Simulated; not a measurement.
# Nudged elastic band run: C2H5NaSi

Input:

```yaml
crystal:
  periodic: [false, false, false]
  atoms:
    - { symbol: Na, position_ang: [-1.933928, 2.769562, 0.933774] }
    - { symbol: C, position_ang: [-0.78432, 1.314546, -0.054395] }
    - { symbol: C, position_ang: [-0.267003, 0.209925, 0.520027] }
    - { symbol: Si, position_ang: [0.759042, -1.124288, -0.282052] }
    - { symbol: H, position_ang: [-0.519997, 1.359435, -1.141377] }
    - { symbol: H, position_ang: [-0.446535, 0.030522, 1.595557] }
    - { symbol: H, position_ang: [2.074598, -1.272416, 0.31545] }
    - { symbol: H, position_ang: [0.152055, -2.441213, -0.199224] }
    - { symbol: H, position_ang: [0.966088, -0.846073, -1.68777] }
basis:
  gaussian: { orbitals: STO-3G }
hamiltonian:
  xc: r2scan
  dispersion: d4
neb:
  order_check: false
  images: 7
  f_tol: 0.05
  max_iterations: 51
  initial_path: idpp
  final_atoms:
    - { symbol: Na, position_ang: [-0.48530327, 1.56630784, -1.74589682] }
    - { symbol: C, position_ang: [-0.86934098, 1.2941764, 0.30673678] }
    - { symbol: C, position_ang: [-0.32182328, 0.17004807, 0.81802267] }
    - { symbol: Si, position_ang: [0.65741824, -0.95458911, -0.28854225] }
    - { symbol: H, position_ang: [-1.42393743, 1.86498436, 1.09408988] }
    - { symbol: H, position_ang: [-0.40315906, -0.16145412, 1.86860784] }
    - { symbol: H, position_ang: [2.06068528, -1.12310776, 0.0456026] }
    - { symbol: H, position_ang: [0.1319992, -2.29640816, -0.46918155] }
    - { symbol: H, position_ang: [0.65346129, -0.3599575, -1.62944917] }
```

Launched with:

```bash
$ dft run input.yaml --threads 1 --pin off --max-ram 2048MiB --backend cpu --events-out ev --progress --plain --runs-dir out
```

Output, in part (warnings, iteration lines):

```
NEB end point (image 0): max|allowed force component| = 3.116e-3 eV/Å (the criterion of neb.relax_end_points is 1.000e-2)
NEB end point (image 8): max|allowed force component| = 1.177e-2 eV/Å (the criterion of neb.relax_end_points is 1.000e-2)
NEB iter   1: max|band force component| = 4.584e0 eV/Å  barrier→ = 4.4074 eV  barrier← = 4.5089 eV  Δτ_max = 0.2000 Å  (262 SCF iters)
NEB iter   2: max|band force component| = 2.283e0 eV/Å  barrier→ = 2.9150 eV  barrier← = 3.0165 eV  Δτ_max = 0.1999 Å  (186 SCF iters)
NEB iter   3: max|band force component| = 1.110e0 eV/Å  barrier→ = 2.3798 eV  barrier← = 2.4814 eV  Δτ_max = 0.0937 Å  (179 SCF iters)
NEB iter   4: max|band force component| = 6.356e-1 eV/Å  barrier→ = 2.1211 eV  barrier← = 2.2226 eV  Δτ_max = 0.1022 Å  (180 SCF iters)
NEB iter   5: max|band force component| = 6.387e-1 eV/Å  barrier→ = 2.0081 eV  barrier← = 2.1096 eV  Δτ_max = 0.2000 Å  (179 SCF iters)
NEB iter   6: max|band force component| = 8.716e-1 eV/Å  barrier→ = 1.8978 eV  barrier← = 1.9994 eV  Δτ_max = 0.1010 Å  (174 SCF iters)
NEB iter   7: max|band force component| = 6.753e-1 eV/Å  barrier→ = 1.8224 eV  barrier← = 1.9239 eV  Δτ_max = 0.1010 Å  (173 SCF iters)
NEB iter   8: max|band force component| = 9.262e-1 eV/Å  barrier→ = 1.8125 eV  barrier← = 1.9141 eV  Δτ_max = 0.0502 Å  (175 SCF iters)
NEB iter   9: max|band force component| = 2.004e0 eV/Å  barrier→ = 1.8030 eV  barrier← = 1.9045 eV  CI = image 5  Δτ_max = 0.0999 Å  (180 SCF iters)
NEB iter  10: max|band force component| = 2.072e0 eV/Å  barrier→ = 1.7075 eV  barrier← = 1.8090 eV  CI = image 5  Δτ_max = 0.1990 Å  (179 SCF iters)
NEB iter  11: max|band force component| = 2.000e0 eV/Å  barrier→ = 1.5091 eV  barrier← = 1.6107 eV  CI = image 5  Δτ_max = 0.2000 Å  (175 SCF iters)
NEB iter  12: max|band force component| = 1.138e0 eV/Å  barrier→ = 1.4804 eV  barrier← = 1.5819 eV  CI = image 4  Δτ_max = 0.2000 Å  (175 SCF iters)
NEB iter  13: max|band force component| = 2.020e0 eV/Å  barrier→ = 1.5350 eV  barrier← = 1.6365 eV  CI = image 5  Δτ_max = 0.1998 Å  (177 SCF iters)
NEB iter  14: max|band force component| = 1.220e0 eV/Å  barrier→ = 1.4763 eV  barrier← = 1.5778 eV  CI = image 4  Δτ_max = 0.1999 Å  (176 SCF iters)
NEB iter  15: max|band force component| = 2.030e0 eV/Å  barrier→ = 1.5307 eV  barrier← = 1.6322 eV  CI = image 5  Δτ_max = 0.1996 Å  (177 SCF iters)
NEB iter  16: max|band force component| = 1.166e0 eV/Å  barrier→ = 1.4764 eV  barrier← = 1.5779 eV  CI = image 4  Δτ_max = 0.1999 Å  (175 SCF iters)
NEB iter  17: max|band force component| = 1.975e0 eV/Å  barrier→ = 1.5394 eV  barrier← = 1.6409 eV  CI = image 5  Δτ_max = 0.2000 Å  (175 SCF iters)
NEB iter  18: max|band force component| = 1.150e0 eV/Å  barrier→ = 1.4727 eV  barrier← = 1.5742 eV  CI = image 4  Δτ_max = 0.2000 Å  (177 SCF iters)
NEB iter  19: max|band force component| = 2.012e0 eV/Å  barrier→ = 1.5387 eV  barrier← = 1.6403 eV  CI = image 5  Δτ_max = 0.2000 Å  (177 SCF iters)
NEB iter  20: max|band force component| = 1.159e0 eV/Å  barrier→ = 1.4623 eV  barrier← = 1.5638 eV  CI = image 4  Δτ_max = 0.1996 Å  (177 SCF iters)
NEB iter  21: max|band force component| = 1.919e0 eV/Å  barrier→ = 1.5490 eV  barrier← = 1.6505 eV  CI = image 5  Δτ_max = 0.2000 Å  (178 SCF iters)
NEB iter  22: max|band force component| = 1.188e0 eV/Å  barrier→ = 1.4616 eV  barrier← = 1.5631 eV  CI = image 4  Δτ_max = 0.2000 Å  (177 SCF iters)
NEB iter  23: max|band force component| = 2.506e0 eV/Å  barrier→ = 1.6085 eV  barrier← = 1.7100 eV  CI = image 5  Δτ_max = 0.2000 Å  (176 SCF iters)
NEB iter  24: max|band force component| = 1.262e0 eV/Å  barrier→ = 1.4438 eV  barrier← = 1.5454 eV  CI = image 4  Δτ_max = 0.2000 Å  (179 SCF iters)
NEB iter  25: max|band force component| = 2.503e0 eV/Å  barrier→ = 1.5798 eV  barrier← = 1.6814 eV  CI = image 5  Δτ_max = 0.2000 Å  (175 SCF iters)
NEB iter  26: max|band force component| = 1.245e0 eV/Å  barrier→ = 1.4393 eV  barrier← = 1.5408 eV  CI = image 4  Δτ_max = 0.2000 Å  (179 SCF iters)
NEB iter  27: max|band force component| = 2.374e0 eV/Å  barrier→ = 1.5807 eV  barrier← = 1.6822 eV  CI = image 5  Δτ_max = 0.2000 Å  (175 SCF iters)
NEB iter  28: max|band force component| = 1.189e0 eV/Å  barrier→ = 1.4297 eV  barrier← = 1.5312 eV  CI = image 4  Δτ_max = 0.2000 Å  (179 SCF iters)
NEB iter  29: max|band force component| = 2.356e0 eV/Å  barrier→ = 1.6128 eV  barrier← = 1.7143 eV  CI = image 5  Δτ_max = 0.2000 Å  (177 SCF iters)
NEB iter  30: max|band force component| = 1.217e0 eV/Å  barrier→ = 1.4243 eV  barrier← = 1.5259 eV  CI = image 4  Δτ_max = 0.2000 Å  (178 SCF iters)
NEB iter  31: max|band force component| = 2.253e0 eV/Å  barrier→ = 1.6330 eV  barrier← = 1.7345 eV  CI = image 5  Δτ_max = 0.2000 Å  (177 SCF iters)
NEB iter  32: max|band force component| = 1.220e0 eV/Å  barrier→ = 1.4100 eV  barrier← = 1.5115 eV  CI = image 4  Δτ_max = 0.2000 Å  (178 SCF iters)
NEB iter  33: max|band force component| = 2.261e0 eV/Å  barrier→ = 1.6636 eV  barrier← = 1.7651 eV  CI = image 5  Δτ_max = 0.2000 Å  (178 SCF iters)
NEB iter  34: max|band force component| = 2.091e0 eV/Å  barrier→ = 1.4203 eV  barrier← = 1.5219 eV  CI = image 5  Δτ_max = 0.2000 Å  (176 SCF iters)
NEB iter  35: max|band force component| = 1.607e0 eV/Å  barrier→ = 1.2978 eV  barrier← = 1.3993 eV  CI = image 4  Δτ_max = 0.1991 Å  (175 SCF iters)
NEB iter  36: max|band force component| = 2.232e0 eV/Å  barrier→ = 1.5818 eV  barrier← = 1.6834 eV  CI = image 5  Δτ_max = 0.2000 Å  (177 SCF iters)
NEB iter  37: max|band force component| = 1.408e0 eV/Å  barrier→ = 1.3451 eV  barrier← = 1.4467 eV  CI = image 4  Δτ_max = 0.1990 Å  (177 SCF iters)
NEB iter  38: max|band force component| = 2.051e0 eV/Å  barrier→ = 1.5721 eV  barrier← = 1.6737 eV  CI = image 5  Δτ_max = 0.2000 Å  (177 SCF iters)
NEB iter  39: max|band force component| = 1.445e0 eV/Å  barrier→ = 1.3186 eV  barrier← = 1.4201 eV  CI = image 4  Δτ_max = 0.1992 Å  (176 SCF iters)
NEB iter  40: max|band force component| = 2.123e0 eV/Å  barrier→ = 1.6160 eV  barrier← = 1.7175 eV  CI = image 5  Δτ_max = 0.2000 Å  (172 SCF iters)
NEB iter  41: max|band force component| = 2.098e0 eV/Å  barrier→ = 1.3086 eV  barrier← = 1.4102 eV  CI = image 5  Δτ_max = 0.2000 Å  (171 SCF iters)
NEB iter  42: max|band force component| = 1.903e0 eV/Å  barrier→ = 1.3151 eV  barrier← = 1.4167 eV  CI = image 4  Δτ_max = 0.1985 Å  (174 SCF iters)
NEB iter  43: max|band force component| = 2.422e0 eV/Å  barrier→ = 1.5803 eV  barrier← = 1.6818 eV  CI = image 5  Δτ_max = 0.2000 Å  (174 SCF iters)
NEB iter  44: max|band force component| = 2.361e0 eV/Å  barrier→ = 1.3871 eV  barrier← = 1.4886 eV  CI = image 5  Δτ_max = 0.2000 Å  (176 SCF iters)
NEB iter  45: max|band force component| = 2.060e0 eV/Å  barrier→ = 1.2784 eV  barrier← = 1.3799 eV  CI = image 4  Δτ_max = 0.1973 Å  (174 SCF iters)
NEB iter  46: max|band force component| = 2.543e0 eV/Å  barrier→ = 1.5718 eV  barrier← = 1.6733 eV  CI = image 5  Δτ_max = 0.2000 Å  (174 SCF iters)
NEB iter  47: max|band force component| = 2.384e0 eV/Å  barrier→ = 1.3222 eV  barrier← = 1.4237 eV  CI = image 5  Δτ_max = 0.2000 Å  (178 SCF iters)
NEB iter  48: max|band force component| = 2.395e0 eV/Å  barrier→ = 1.3361 eV  barrier← = 1.4377 eV  CI = image 4  Δτ_max = 0.1986 Å  (171 SCF iters)
NEB iter  49: max|band force component| = 2.805e0 eV/Å  barrier→ = 1.4491 eV  barrier← = 1.5507 eV  CI = image 5  Δτ_max = 0.2000 Å  (172 SCF iters)
NEB iter  50: max|band force component| = 2.212e0 eV/Å  barrier→ = 1.3281 eV  barrier← = 1.4297 eV  CI = image 4  Δτ_max = 0.1978 Å  (175 SCF iters)
NEB iter  51: max|band force component| = 2.892e0 eV/Å  barrier→ = 1.3627 eV  barrier← = 1.4642 eV  CI = image 5  Δτ_max = 0.2000 Å  (170 SCF iters)
Error: NEB band did not converge after 51 iterations: max|band force component| = 2.89e0 eV/Å (threshold 5.0e-2); raise `neb.max_iterations` in a new run, which can start from the last band evaluated (`neb.initial_path`, with `crystal.atoms` and `neb.final_atoms` set to its first and last images), …
```

It did not converge within its limit. The band didn't meet its force threshold, so its energies are provisional: the largest band force was still 2.89 eV/Å, and over the last iterations the top moved between 1.33 and 1.45 eV. Limits of this set-up: minimal basis.

Final band (atoms are numbered from 1 in the order of the input):

| image | path coordinate (Å) | energy (eV) | Na1–Si4 (Å) | Na1–H9 (Å) | dihedral Na1–C2–C3–Si4 (°) |
| --- | --- | --- | --- | --- | --- |
| 0 | 0.00 | 0.00 | 4.89 | 5.32 | 180 |
| 1 | 1.21 | 0.02 | 4.88 | 5.39 | 177 |
| 2 | 2.43 | 0.24 | 4.54 | 4.77 | 140 |
| 3 | 3.64 | 0.73 | 3.71 | 3.58 | 105 |
| 4 | 4.85 | 1.32 | 2.92 | 2.36 | 65 |
| 5 | 6.05 | 1.36 | 2.86 | 2.15 | 57 |
| 6 | 6.59 | 0.27 | 2.94 | 2.15 | 46 |
| 7 | 7.14 | -0.02 | 3.06 | 2.20 | 22 |
| 8 | 7.68 | -0.10 | 3.13 | 2.24 | 0 |

The run took 26 min on 1 thread of Arm Neoverse N1 (shared host), peak memory 0.12 GiB.
